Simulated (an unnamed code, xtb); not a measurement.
## C6H9NS: which of two isomers lies lower

Structure a is `Cc1ccc(CN)s1`, a singlet and structure b is `CCSc1cc[nH]c1`, a singlet. Both are isolated molecules in the gas phase, relaxed with r2SCAN-D4/def2-SVP; the shapes shown needn't be the lowest conformers.

a (Å):

```yaml
atoms:
  - { symbol: C, position_ang: [-1.0924, -2.2297, -0.2378] }
  - { symbol: C, position_ang: [-0.3606, -0.9350, -0.1023] }
  - { symbol: C, position_ang: [0.5859, -0.5719, 0.8296] }
  - { symbol: C, position_ang: [1.0825, 0.7526, 0.6508] }
  - { symbol: C, position_ang: [0.5232, 1.4095, -0.4225] }
  - { symbol: C, position_ang: [0.7245, 2.8324, -0.8683] }
  - { symbol: N, position_ang: [-0.3429, 3.7691, -0.5219] }
  - { symbol: S, position_ang: [-0.6325, 0.3743, -1.2173] }
  - { symbol: H, position_ang: [-0.7769, -2.9183, 0.5595] }
  - { symbol: H, position_ang: [-0.8915, -2.7186, -1.2057] }
  - { symbol: H, position_ang: [-2.1843, -2.0981, -0.1585] }
  - { symbol: H, position_ang: [0.9154, -1.2485, 1.6223] }
  - { symbol: H, position_ang: [1.8369, 1.2158, 1.2926] }
  - { symbol: H, position_ang: [1.6666, 3.1898, -0.4184] }
  - { symbol: H, position_ang: [0.8732, 2.8723, -1.9614] }
  - { symbol: H, position_ang: [-1.2128, 3.4632, -0.9613] }
  - { symbol: H, position_ang: [-0.5199, 3.7085, 0.4824] }
```

b (Å):

```xyz
17

C     0.8025   -1.5298    0.0151
C     1.8448   -0.4540    0.2576
C     0.0018    1.5812    0.6643
C     0.0728    2.5528   -0.3837
C    -1.2240    2.9121   -0.6955
C    -1.3436    1.3892    0.9557
N    -2.0668    2.2037    0.1278
S     1.3436    0.8042    1.4991
H     1.1598   -2.2572   -0.7334
H    -0.1333   -1.0879   -0.3628
H     0.5711   -2.0721    0.9451
H     2.1113    0.0691   -0.6760
H     2.7757   -0.8778    0.6703
H     0.9814    2.9416   -0.8408
H    -1.6148    3.6185   -1.4260
H    -3.0762    2.2801    0.1269
H    -1.8164    0.7416    1.6916
```

Question: Estimate which is lower in electronic energy at CCSD(T)/def2-SVP + ΔMP2/def2-TZVPP, and by roughly how much.

Answer: Not settled: CCSD(T)/def2-SVP + ΔMP2/def2-TZVPP gives E(b) − E(a) = +0.123 eV, but this leans on the basis-set step: CCSD(T) alone gives −0.005 eV.

Level by level:

```json
{"level": "GFN2-xTB", "geometry": "GFN2-xTB", "E(b) − E(a) (eV)": "−0.363", "departure from the last row (eV)": "−0.486", "job, with rough time for the two": "optimisation"}
{"level": "HF/STO-3G", "geometry": "GFN2-xTB", "E(b) − E(a) (eV)": "+0.016", "departure from the last row (eV)": "−0.107", "job, with rough time for the two": "single point, 0.52 s"}
{"level": "r2SCAN-D4/def2-SVP//GFN2-xTB", "geometry": "GFN2-xTB", "E(b) − E(a) (eV)": "−0.024", "departure from the last row (eV)": "−0.146", "job, with rough time for the two": "single point, 5.1 s"}
{"level": "r2SCAN-D4/def2-SVP", "geometry": "r2SCAN-D4/def2-SVP", "E(b) − E(a) (eV)": "−0.040", "departure from the last row (eV)": "−0.163", "job, with rough time for the two": "optimisation, 72 s"}
{"level": "HF/def2-SVP", "geometry": "r2SCAN-D4/def2-SVP", "E(b) − E(a) (eV)": "−0.076", "departure from the last row (eV)": "−0.198", "job, with rough time for the two": "part of the CCSD(T) run"}
{"level": "MP2/def2-SVP", "geometry": "r2SCAN-D4/def2-SVP", "E(b) − E(a) (eV)": "−0.017", "departure from the last row (eV)": "−0.140", "job, with rough time for the two": "part of the CCSD(T) run"}
{"level": "CCSD(T)/def2-SVP", "geometry": "r2SCAN-D4/def2-SVP", "E(b) − E(a) (eV)": "−0.005", "departure from the last row (eV)": "−0.128", "job, with rough time for the two": "single point"}
{"level": "CCSD(T)/def2-SVP + ΔMP2/def2-TZVPP", "geometry": "r2SCAN-D4/def2-SVP", "E(b) − E(a) (eV)": "+0.123", "departure from the last row (eV)": "", "job, with rough time for the two": "single point, 2.7 min"}
```

As drawn, b has 2 C–S, 2 C∷N, 1 C–H in place of 1 C–C, 1 C–N, 2 C∷S, 1 N–H (∷ is an aromatic bond).

GFN2-xTB, r2SCAN-D4/def2-SVP//GFN2-xTB, r2SCAN-D4/def2-SVP, HF/def2-SVP put the two in the other order. HF/STO-3G, MP2/def2-SVP, CCSD(T)/def2-SVP find them nearly level. The largest departure from CCSD(T)/def2-SVP + ΔMP2/def2-TZVPP is that of GFN2-xTB, 0.486 eV. The last row adds to CCSD(T) the change of the MP2 difference between the two basis sets, here +0.128 eV.

With thermal terms from frequencies at re-optimised GFN2-xTB minima (ideal gas, soft modes damped towards free rotors, one conformer each, 298.15 K, 1 atm): the zero-point term adds +0.006 eV; ΔH is +0.122 and ΔG +0.136 eV.

The correlated steps freeze 12 core orbitals. Programs: unnamed code, xtb 6.7.1; the last row on 4 threads of Arm Neoverse V1 on a shared host.

Wall times with 17 atoms in the input: unnamed code (10 runs), 0.26 to 66 s each. They ran on 4 threads of Arm Neoverse V1. The machines were shared with other jobs. The unnamed code was a development build.
